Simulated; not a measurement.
Spin states of [GeH]+, started from a rough xTB geometry. Each multiplicity (1, 3) was relaxed separately, from its own PBE0/def2-TZVP geometry; that of the singlet:

```xyz
2

Ge     0.0738    -0.0514    -0.7892
H     -0.0738     0.0514     0.7892
```

Charge 1. Energies are electronic, without zero-point terms. Only these multiplicities were tried. The multiplicity alone is fixed; the spatial state is the one that the search reached.

**Question.** Which multiplicity is lowest with frozen-core CCSD(T)/def2-TZVP (unrestricted), and by how much?

**Answer.** Singlet < triplet. The singlet lies lowest; the triplet follows 53.0 kcal/mol above it.

| state | ΔE (kcal/mol) | <S²> of the reference | point group | bonding | Hessian |
|---|---|---|---|---|---|
| singlet | 0.0 | 0.00 | C∞v | same bonds | minimum |
| triplet | 53.0 | 2.03 | C∞v | same bonds | minimum |

- singlet: Bonds (Å): Ge1–H2 1.579.
- triplet: Bonds (Å): Ge1–H2 1.640.
